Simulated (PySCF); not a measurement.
PySCF input (CCSD(T)/cc-pVDZ) for an excited triplet of SiS, whose ground state is a closed-shell singlet:

```python
from pyscf import gto, scf, mp, cc as ccmod

mol = gto.M(
    atom='''
    Si   -0.00000000   -0.00000000   -1.16885582
    S     0.00000000    0.00000000    1.02274885
    ''',
    basis='cc-pvdz',
    charge=0,
    spin=2,
    symmetry='C2v',
    verbose=4,
)

mf = scf.UHF(mol)
mf.conv_tol = 1e-10
mf.max_cycle = 100
mf.kernel()
mp2 = mp.MP2(mf, frozen=10).run()
cc = ccmod.CCSD(mf, frozen=10)
cc.max_cycle = 100
cc.kernel()
et = cc.ccsd_t()
print(f'E(CCSD(T)) = {cc.e_tot + et:.9f}')
```

Output (the UHF reference settles on the σ→π* configuration, ³Π, which need not be the lowest triplet):

```
PySCF version 2.14.0

[INPUT] verbose = 4
[INPUT] num. atoms = 2
[INPUT] num. electrons = 30
[INPUT] charge = 0
[INPUT] spin (= nelec alpha-beta = 2S) = 2
[INPUT] symmetry C2v subgroup None
[INPUT] Mole.unit = angstrom
[INPUT] Symbol           X                Y                Z      unit          X                Y                Z       unit  Magmom
[INPUT]  1 Si     0.000000000000   0.000000000000  -1.168855820000 AA    0.000000000000   0.000000000000  -2.208817378904 Bohr   0.0
[INPUT]  2 S      0.000000000000   0.000000000000   1.022748850000 AA    0.000000000000   0.000000000000   1.932715220714 Bohr   0.0

nuclear repulsion = 54.0862578313816
point group symmetry = Coov, use subgroup C2v
symmetry origin: [0.00000000e+00 0.00000000e+00 7.55890426e-09]
symmetry axis x: [1. 0. 0.]
symmetry axis y: [0. 1. 0.]
symmetry axis z: [0. 0. 1.]
num. orbitals of irrep A1 = 18
num. orbitals of irrep A2 = 2
num. orbitals of irrep B1 = 8
num. orbitals of irrep B2 = 8
number of shells = 10
number of NR pGTOs = 82
number of NR cGTOs = 36
basis = cc-pvdz
ecp = {}

******** <class 'pyscf.scf.uhf_symm.SymAdaptedUHF'> ********
method = SymAdaptedUHF
initial guess = minao
damping factor = 0
level_shift factor = 0
DIIS = <class 'pyscf.scf.diis.CDIIS'>
diis_start_cycle = 1
diis_space = 8
diis_damp = 0
SCF conv_tol = 1e-10
SCF conv_tol_grad = None
SCF max_cycles = 100
direct_scf = True
direct_scf_tol = 1e-13
number electrons alpha = 16  beta = 14
Freeze 0 electrons in irreps []
    30 free electrons in irreps A1 A2 B1 B2
Set gradient conv threshold to 1e-05
init E= -686.174032816282
alpha HOMO (B1) = -0.0345604585303283  LUMO (B2) = -0.034560458530328
beta  HOMO (B1) = -0.323997491709875  LUMO (A1) = -0.279608934420476

WARN: HOMO -0.0345604585303283 >= LUMO -0.279608934420476

WARN: alpha-A1 HOMO -0.279608934420476 > system LUMO -0.279608934420476

WARN: alpha-B1 HOMO -0.0345604585303283 > system LUMO -0.279608934420476

WARN: alpha-B2 LUMO -0.034560458530328 < system HOMO -0.0345604585303283

WARN: beta-A1 LUMO -0.279608934420476 < system HOMO -0.0345604585303283

WARN: beta-B1 LUMO -0.0345604585303283 < system HOMO -0.0345604585303283

WARN: beta-B2 LUMO -0.034560458530328 < system HOMO -0.0345604585303283

cycle= 1 E= -686.300817604021  delta_E= -0.127  |g|= 0.249  |ddm|= 1.08
alpha HOMO (B1) = -0.27590766065162  LUMO (B2) = -0.0682947253567547
beta  HOMO (B1) = -0.304501420029121  LUMO (A1) = -0.115028363215306
  HOMO = -0.275907660652  LUMO = -0.115028363215  gap/eV = 4.37775
cycle= 2 E= -686.342693261682  delta_E= -0.0419  |g|= 0.179  |ddm|= 0.537
alpha HOMO (B1) = -0.291544687942592  LUMO (B2) = -0.0255750507327086
beta  HOMO (B1) = -0.355754353405602  LUMO (A1) = -0.0910575029304537
  HOMO = -0.291544687943  LUMO = -0.0910575029305  gap/eV = 5.45553
cycle= 3 E= -686.369327172954  delta_E= -0.0266  |g|= 0.0332  |ddm|= 0.199
alpha HOMO (B1) = -0.290707691268312  LUMO (B2) = -0.00874779301312567
beta  HOMO (B1) = -0.350876525094552  LUMO (A1) = -0.0651868244163305
  HOMO = -0.290707691268  LUMO = -0.0651868244163  gap/eV = 6.13674
cycle= 4 E= -686.371262402342  delta_E= -0.00194  |g|= 0.00966  |ddm|= 0.0755
alpha HOMO (B1) = -0.293559225373691  LUMO (B2) = -0.0103047819028267
beta  HOMO (B1) = -0.35333805730761  LUMO (A1) = -0.0648737191843158
  HOMO = -0.293559225374  LUMO = -0.0648737191843  gap/eV = 6.22285
cycle= 5 E= -686.371450733876  delta_E= -0.000188  |g|= 0.00338  |ddm|= 0.0235
alpha HOMO (B1) = -0.293380266496342  LUMO (B2) = -0.0102759281106768
beta  HOMO (B1) = -0.353041201061145  LUMO (A1) = -0.0641063440115526
  HOMO = -0.293380266496  LUMO = -0.0641063440116  gap/eV = 6.23886
cycle= 6 E= -686.37147954813  delta_E= -2.88e-05  |g|= 0.0016  |ddm|= 0.00811
alpha HOMO (B1) = -0.293249723118647  LUMO (B2) = -0.0100622179470899
beta  HOMO (B1) = -0.353714869088227  LUMO (A1) = -0.0637877011778016
  HOMO = -0.293249723119  LUMO = -0.0637877011778  gap/eV = 6.24398
cycle= 7 E= -686.371489819382  delta_E= -1.03e-05  |g|= 0.000878  |ddm|= 0.00508
alpha HOMO (B1) = -0.293089723950198  LUMO (B2) = -0.00986850050660548
beta  HOMO (B1) = -0.353897408023577  LUMO (A1) = -0.063643967314063
  HOMO = -0.29308972395  LUMO = -0.0636439673141  gap/eV = 6.24354
cycle= 8 E= -686.371494727579  delta_E= -4.91e-06  |g|= 0.000601  |ddm|= 0.00361
alpha HOMO (B1) = -0.293090866296192  LUMO (B2) = -0.00969871910075037
beta  HOMO (B1) = -0.354000760700504  LUMO (A1) = -0.0636815415378316
  HOMO = -0.293090866296  LUMO = -0.0636815415378  gap/eV = 6.24255
cycle= 9 E= -686.371498508653  delta_E= -3.78e-06  |g|= 0.000401  |ddm|= 0.00388
alpha HOMO (B1) = -0.293065761347737  LUMO (B2) = -0.00938491265781405
beta  HOMO (B1) = -0.353958021064841  LUMO (A1) = -0.0636336202023497
  HOMO = -0.293065761348  LUMO = -0.0636336202023  gap/eV = 6.24317
cycle= 10 E= -686.371501114381  delta_E= -2.61e-06  |g|= 0.000159  |ddm|= 0.00519
alpha HOMO (B1) = -0.293060322684497  LUMO (B2) = -0.00931280648738064
beta  HOMO (B1) = -0.353888364863239  LUMO (A1) = -0.0636167519008346
  HOMO = -0.293060322684  LUMO = -0.0636167519008  gap/eV = 6.24348
cycle= 11 E= -686.371501402299  delta_E= -2.88e-07  |g|= 6.21e-05  |ddm|= 0.00171
alpha HOMO (B1) = -0.293056717499463  LUMO (B2) = -0.00928704703718408
beta  HOMO (B1) = -0.353868085057596  LUMO (A1) = -0.0636098194517312
  HOMO = -0.293056717499  LUMO = -0.0636098194517  gap/eV = 6.24357
cycle= 12 E= -686.371501431586  delta_E= -2.93e-08  |g|= 3.03e-05  |ddm|= 0.000485
alpha HOMO (B1) = -0.293059539625766  LUMO (B2) = -0.00928613059543393
beta  HOMO (B1) = -0.353853890691358  LUMO (A1) = -0.0636062188900501
  HOMO = -0.293059539626  LUMO = -0.0636062188901  gap/eV = 6.24374
cycle= 13 E= -686.371501435945  delta_E= -4.36e-09  |g|= 1.82e-05  |ddm|= 0.000128
alpha HOMO (B1) = -0.293060184592041  LUMO (B2) = -0.00928394199122373
beta  HOMO (B1) = -0.353849902801246  LUMO (A1) = -0.0636060409333201
  HOMO = -0.293060184592  LUMO = -0.0636060409333  gap/eV = 6.24377
cycle= 14 E= -686.371501437895  delta_E= -1.95e-09  |g|= 1.07e-05  |ddm|= 8.1e-05
alpha HOMO (B1) = -0.293061913262036  LUMO (B2) = -0.00928483598919128
beta  HOMO (B1) = -0.353846947318962  LUMO (A1) = -0.0636065329480457
  HOMO = -0.293061913262  LUMO = -0.063606532948  gap/eV = 6.24380
cycle= 15 E= -686.371501438774  delta_E= -8.79e-10  |g|= 4.95e-06  |ddm|= 6.57e-05
alpha HOMO (B1) = -0.293062625653593  LUMO (B2) = -0.00928514777049561
beta  HOMO (B1) = -0.353847691312023  LUMO (A1) = -0.0636073989085291
  HOMO = -0.293062625654  LUMO = -0.0636073989085  gap/eV = 6.24379
cycle= 16 E= -686.371501438925  delta_E= -1.51e-10  |g|= 2.04e-06  |ddm|= 2.76e-05
alpha HOMO (B1) = -0.293062620663329  LUMO (B2) = -0.00928500023615308
beta  HOMO (B1) = -0.353847225393308  LUMO (A1) = -0.0636072304737125
  HOMO = -0.293062620663  LUMO = -0.0636072304737  gap/eV = 6.24380
cycle= 17 E= -686.371501438945  delta_E= -2e-11  |g|= 7.38e-07  |ddm|= 1.07e-05
alpha HOMO (B1) = -0.293062756013304  LUMO (B2) = -0.00928510613936773
beta  HOMO (B1) = -0.353847355596665  LUMO (A1) = -0.0636073548813814
  HOMO = -0.293062756013  LUMO = -0.0636073548814  gap/eV = 6.24380
Extra cycle  E= -686.371501438946  delta_E= -9.09e-13  |g|= 4.51e-07  |ddm|= 9.77e-07
converged SCF energy = -686.371501438946  <S^2> = 2.0362211  2S+1 = 3.024051

******** <class 'pyscf.mp.ump2.UMP2'> ********
nocc = (np.int64(6), np.int64(4)), nmo = (26, 26)
frozen orbitals 10
E(UMP2) = -686.549337987196  E_corr = -0.177836548250625
E(SCS-UMP2) = -686.54556021255  E_corr = -0.174058773604109
E_corr(same-spin) = -0.0453981741884324
E_corr(oppo-spin) = -0.132438374062193

******** <class 'pyscf.cc.uccsd.UCCSD'> ********
CC2 = 0
CCSD nocc = (np.int64(6), np.int64(4)), nmo = (26, 26)
frozen orbitals 10
max_cycle = 100
direct = 0
conv_tol = 1e-07
conv_tol_normt = 1e-06
diis_space = 6
diis_start_cycle = 0
diis_start_energy_diff = 1e+09
Init t2, MP2 energy = -0.177836549190414
Init E_corr(UCCSD) = -0.177836549190672
cycle = 1  E_corr(UCCSD) = -0.193984157799407  dE = -0.0161476086  norm(t1,t2) = 0.106238
cycle = 2  E_corr(UCCSD) = -0.202392358177555  dE = -0.00840820038  norm(t1,t2) = 0.040714
cycle = 3  E_corr(UCCSD) = -0.203842583284537  dE = -0.00145022511  norm(t1,t2) = 0.0313892
cycle = 4  E_corr(UCCSD) = -0.207500426990294  dE = -0.00365784371  norm(t1,t2) = 0.0185745
cycle = 5  E_corr(UCCSD) = -0.207237866348477  dE = 0.000262560642  norm(t1,t2) = 0.00750507
cycle = 6  E_corr(UCCSD) = -0.207264632432343  dE = -2.67660839e-05  norm(t1,t2) = 0.00328542
cycle = 7  E_corr(UCCSD) = -0.207387713720499  dE = -0.000123081288  norm(t1,t2) = 0.00164776
cycle = 8  E_corr(UCCSD) = -0.207367006738396  dE = 2.07069821e-05  norm(t1,t2) = 0.000694394
cycle = 9  E_corr(UCCSD) = -0.20736719772401  dE = -1.90985614e-07  norm(t1,t2) = 0.00039427
cycle = 10  E_corr(UCCSD) = -0.207368164608395  dE = -9.66884385e-07  norm(t1,t2) = 0.000155523
cycle = 11  E_corr(UCCSD) = -0.207370230107404  dE = -2.06549901e-06  norm(t1,t2) = 8.85962e-05
cycle = 12  E_corr(UCCSD) = -0.207369454535202  dE = 7.75572202e-07  norm(t1,t2) = 5.33458e-05
cycle = 13  E_corr(UCCSD) = -0.207368198241337  dE = 1.25629386e-06  norm(t1,t2) = 2.81931e-05
cycle = 14  E_corr(UCCSD) = -0.207367787838443  dE = 4.10402894e-07  norm(t1,t2) = 1.35021e-05
cycle = 15  E_corr(UCCSD) = -0.207367908574697  dE = -1.20736253e-07  norm(t1,t2) = 7.50249e-06
cycle = 16  E_corr(UCCSD) = -0.207368049620994  dE = -1.41046298e-07  norm(t1,t2) = 4.48523e-06
cycle = 17  E_corr(UCCSD) = -0.207368102532571  dE = -5.29115764e-08  norm(t1,t2) = 2.79089e-06
cycle = 18  E_corr(UCCSD) = -0.207368013522935  dE = 8.90096357e-08  norm(t1,t2) = 1.27016e-06
cycle = 19  E_corr(UCCSD) = -0.207367987014249  dE = 2.65086859e-08  norm(t1,t2) = 6.12225e-07
UCCSD converged
E(UCCSD) = -686.57886942596  E_corr = -0.2073679870142491
UCCSD(T) correction = -0.0103341336262749
E(CCSD(T)) = -686.589203560
```
